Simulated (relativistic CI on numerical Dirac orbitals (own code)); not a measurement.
# Radial parameters of Pu37+

Computed by Dirac-Coulomb-Breit CI, KLI orbitals optimised for each configuration, model QED (radiative potential, 1s self-energy scaled to tabulated hydrogen-like ionisation energies), unscaled Slater integrals (own radial code, finite nucleus).

Slater integrals F^k, G^k are unscaled and averaged over j, outside the closed core [Ar] 3d10; ζ comes from projecting the Hamiltonian with its Breit term on Σ l·s of the shell.

- 4s²4p⁶4d¹⁰4f¹¹: F^2(4f,4f) = 332430, F^4(4f,4f) = 216620, F^6(4f,4f) = 158380, ζ(4f) = 31749 cm⁻¹; <r>(4f) = 0.3152, <r^2>(4f) = 0.114 (bohr units).
- 4s²4p⁶4d⁹4f¹²: ζ(4d) = 166100, F^2(4f,4f) = 331960, F^4(4f,4f) = 216290, F^6(4f,4f) = 158140, F^2(4d,4f) = 302380, F^4(4d,4f) = 196470, G^1(4d,4f) = 318340, G^3(4d,4f) = 216440, G^5(4d,4f) = 158060, ζ(4f) = 31537 cm⁻¹; <r>(4d) = 0.3312, <r^2>(4d) = 0.1257, <r>(4f) = 0.3156, <r^2>(4f) = 0.1142 (bohr units).
- 4s²4p⁶4d¹⁰4f¹⁰5s: F^2(4f,4f) = 334940, F^4(4f,4f) = 218360, F^6(4f,4f) = 159690, ζ(4f) = 32282, G^3(4f,5s) = 46561 cm⁻¹; <r>(4f) = 0.3133, <r^2>(4f) = 0.1125, <r>(5s) = 0.5619, <r^2>(5s) = 0.3523 (bohr units).

Averages of the first 10 configurations, taken without configuration mixing, which lowers the lowest level and can move excited configurations by several eV; other configurations of the list can lie among them:

| Configuration | Parity | States | Average energy above the lowest level (eV) |
| --- | --- | --- | --- |
| 4s²4p⁶4d¹⁰4f¹¹ | odd | 364 | 27.0 |
| 4s²4p⁶4d⁹4f¹² | even | 910 | 410.0 |
| 4s²4p⁶4d¹⁰4f¹⁰5s | even | 2002 | 273.4 |
| 4s²4p⁶4d⁸4f¹³ | odd | 630 | 796.2 |
| 4s²4p⁶4d¹⁰4f⁹5s² | odd | 2002 | 533.8 |
| 4s²4p⁶4d¹⁰4f¹⁰5p | odd | 6006 | 411.7 |
| 4s²4p⁵4d¹⁰4f¹² | odd | 546 | 808.2 |
| 4s²4p⁶4d¹⁰4f¹⁰5d | even | 10010 | 570.7 |
| 4s4p⁶4d¹⁰4f¹² | even | 182 | 1165.3 |
| 4s²4p⁴4d¹⁰4f¹³ | odd | 210 | 1590.3 |

Time and hardware: the run behind this took 1.9 s of wall time on one thread (processor not recorded).
